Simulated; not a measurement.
Reactions of C₂H₁₀Al₂Si, SMILES `C[CH2][AlH][AlH][SiH3]`.

Program: an electronic-structure code. Geometries: PBE0-D4/def2-TZVP. ΔE: electronic, gas phase. CCSD(T)/CBS is the MP2 limit (def2-TZVPP, def2-QZVPP) plus CCSD(T) − MP2 in def2-TZVPP, frozen cores. This one scheme is used for every species. Functionals use def2-TZVPP. For Br, Mg, Se outer-core shells are correlated without core-valence functions, which leaves a few kJ/mol of doubt a bond. Scalar relativity is left out up to krypton. One conformer a species, not always the lowest.

| reaction | PBE0-D4 (kcal/mol) | B2PLYP (kcal/mol) | ωB97M-V (kcal/mol) | PBE-D4 (kcal/mol) | CCSD(T)/CBS(def2) (kcal/mol) |
| --- | --- | --- | --- | --- | --- |
| `C[CH2][AlH][AlH][SiH3]` + H₂Se → `C[CH2][AlH][SeH]` + `[AlH2][SiH3]` | -27.9 | -30.6 | -31.8 | -26.7 | -30.4 |
| `C[CH2][AlH][AlH][SiH3]` + `BC=C` → `B/C=[CH]/[AlH][SiH3]` + `C[CH2][AlH2]` | 4.3 | 0.9 | -0.7 | 4.8 | 1.5 |
| `C[CH2][AlH][AlH][SiH3]` + HBr → `C[CH2][AlH][Br]` + `[AlH2][SiH3]` | -37.3 | -41.1 | -42.3 | -35.4 | -40.2 |
| `C[CH2][AlH][AlH][SiH3]` + `C[SeH]` → `C[Se][SiH3]` + `C[CH2][AlH][AlH2]` | -9.5 | -11.4 | -12.2 | -8.6 | -11.7 |
| `C[CH2][AlH][AlH][SiH3]` + NH₃ → `N[SiH3]` + `C[CH2][AlH][AlH2]` | -3.7 | -8.2 | -8.4 | -2.2 | -6.8 |
| `C[CH2][AlH][AlH][SiH3]` + `C[SiH](O)S` → `C[SiH](S)O[SiH3]` + `C[CH2][AlH][AlH2]` | -17.3 | -22.3 | -22.5 | -15.1 | -21.8 |
| `C[CH2][AlH][AlH][SiH3]` + `N[SiH2]S` → `[SiH3]N[SiH2]S` + `C[CH2][AlH][AlH2]` | -7.5 | -11.4 | -12.0 | -6.0 | -11.0 |
| `C[CH2][AlH][AlH][SiH3]` + `S[SiH2]Cl` → `[SiH3]S[SiH2]Cl` + `C[CH2][AlH][AlH2]` | -10.2 | -11.7 | -13.2 | -9.0 | -12.3 |
| `C[CH2][AlH][AlH][SiH3]` + `[OH][Mg][OH]` → `[OH][Mg][O][SiH3]` + `C[CH2][AlH][AlH2]` | -21.9 | -27.6 | -27.0 | -19.6 | -26.7 |

Largest T1 diagnostic: 0.012, for `[AlH2][SiH3]`.

Wall-clock times of runs on species here (2 to 15 atoms): PBE-D4/def2-TZVPP single point (22 runs), 0.55 to 5.5 s each; wB97M-V/def2-TZVPP single point (22 runs), 1.5 to 26 s each; MP2/def2-QZVPP single point (16 runs), 8 to 42 s each; PBE0-D4/def2-TZVP vibrational analysis (17 runs), 3.5 s to 4.2 min each. They ran on 2 to 4 threads of various AMD EPYC, Arm Neoverse and Intel Xeon processors (where recorded). Some hosts were shared, so the times are rough. The program was a development build.
